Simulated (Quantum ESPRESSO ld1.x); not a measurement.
Cf11+, configuration [Hg] 5f5 6p2 (the NIST ground configuration). All-electron calculation, scalar-relativistic Kohn-Sham, revPBE, spin-unpolarised, spherical densities, point nucleus. Program: ld1.x of Quantum ESPRESSO 7.5.

Normalised radial functions P(r) = r R(r), r in bohr:

r              6p       6d       7s
0.001078   0.0041   0.0000   0.0599
0.001255   0.0052   0.0000   0.0651
0.001461   0.0066   0.0001   0.0704
0.0017     0.0084   0.0001   0.0758
0.001964   0.0105   0.0001   0.0808
0.002286   0.0133   0.0002   0.0859
0.002661   0.0167   0.0002   0.0905
0.003073   0.0209   0.0004   0.0942
0.003578   0.0262   0.0005   0.0971
0.004165   0.0329   0.0008   0.0986
0.00481    0.0406   0.0012   0.0981
0.0056     0.0505   0.0017   0.0952
0.006519   0.0625   0.0025   0.0891
0.00759    0.0767   0.0038   0.0794
0.008765   0.0924   0.0054   0.0662
0.0102     0.1114   0.0079   0.0478
0.01188    0.1325   0.0115   0.0246
0.01372    0.1538   0.0162  -0.0016
0.01597    0.1767   0.0232  -0.0327
0.01859    0.1980   0.0328  -0.0656
0.02147    0.2144   0.0450  -0.0959
0.025      0.2241   0.0619  -0.1233
0.0291     0.2217   0.0837  -0.1413
0.03388    0.2026   0.1108  -0.1445
0.03913    0.1652   0.1411  -0.1296
0.04555    0.1030   0.1767  -0.0922
0.05303    0.0186   0.2131  -0.0331
0.06124   -0.0759   0.2438   0.0372
0.07129   -0.1782   0.2652   0.1145
0.083     -0.2631   0.2662   0.1768
0.09585   -0.3051   0.2396   0.2030
0.1116    -0.2870   0.1754   0.1791
0.1299    -0.1923   0.0729   0.0967
0.1512    -0.0286  -0.0594  -0.0306
0.1747     0.1592  -0.1929  -0.1605
0.2033     0.3363  -0.3111  -0.2591
0.2367     0.4253  -0.3691  -0.2704
0.2734     0.3806  -0.3399  -0.1789
0.3182     0.1869  -0.2092   0.0069
0.3705    -0.1105   0.0056   0.2196
0.4279    -0.3986   0.2407   0.3619
0.4981    -0.5947   0.4524   0.3716
0.5799    -0.5868   0.5530   0.2083
0.6751    -0.3476   0.4914  -0.0803
0.7796     0.0392   0.2786  -0.3648
0.9076     0.4981  -0.0648  -0.5446
1.057      0.8716  -0.4464  -0.5022
1.22       1.0526  -0.7528  -0.2435
1.421      1.0304  -0.9380   0.1769
1.654      0.8351  -0.9438   0.5925
1.91       0.5800  -0.8062   0.8398
2.223      0.3302  -0.5786   0.8723
2.588      0.1532  -0.3452   0.6995
3.013      0.0562  -0.1669   0.4388
3.48       0.0170  -0.0676   0.2240
4.051      0.0036  -0.0201   0.0850
4.716      0.0005  -0.0045   0.0241
5.447      0.0001  -0.0008   0.0054
6.341      0.0000  -0.0001   0.0008

6p: eigenvalue -175.61 eV, 4 radial nodes at r = 0.0546, 0.155, 0.351, 0.769 bohr, <r> = 1.35 bohr, 90 % of the charge inside 1.88 bohr. 6d (empty): eigenvalue -131.59 eV, 3 radial nodes at r = 0.142, 0.369, 0.884 bohr, <r> = 1.61 bohr, 90 % of the charge inside 2.26 bohr. 7s (empty): eigenvalue -113.98 eV, 6 radial nodes at r = 0.0136, 0.0569, 0.146, 0.317, 0.649, 1.34 bohr, <r> = 2.09 bohr, 90 % of the charge inside 2.86 bohr.

The run behind this needed 0.93 s on one thread of Intel Xeon at 2.6 GHz. The host was shared with other jobs.
